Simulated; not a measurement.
Cu4+, 25 electrons, occupied as [Ar] 3d7. Method: scalar-relativistic Kohn-Sham, exchange-only LDA, spin-polarised, spherical densities, finite nucleus; open shells are filled with parallel spins first; Fermi nuclear charge, rms radius 3.8823 fm; computed with a radial shooting solver on a logarithmic mesh with Libxc functionals.

Unscreened Slater integrals over Kohn-Sham orbitals (cm^-1). They are taken over the spin-up orbitals. Empty in this configuration: 4s.

F0(3d,3d): 251720
F2(3d,3d): 118780
F4(3d,3d): 74355
F0(3d,3p): 261000
F2(3d,3p): 124730
G1(3d,3p): 153080
G3(3d,3p): 93811
F0(3d,3s): 265250
G2(3d,3s): 116830
F0(3d,4s): 130460
G2(3d,4s): 14683
F0(3p,3p): 273100
F2(3p,3p): 136670
F0(3p,3s): 277520
G1(3p,3s): 183670
F0(3p,4s): 132100
G1(3p,4s): 10405
F0(3s,3s): 282370
F0(3s,4s): 132620
G0(3s,4s): 7611.6
F0(4s,4s): 104320

Derived for the open shells (J is the average intra-shell exchange parameter used in DFT+U). 3d: Racah B = F2/49 - 5 F4/441 = 1581 cm^-1, C = 35 F4/441 = 5901 cm^-1, C/B = 3.73, F4/F2 = 0.626, J = (F2 + F4)/14 = 13800 cm^-1.

Timing: the run behind this took 0.14 s (wall time) on one thread (processor not recorded).
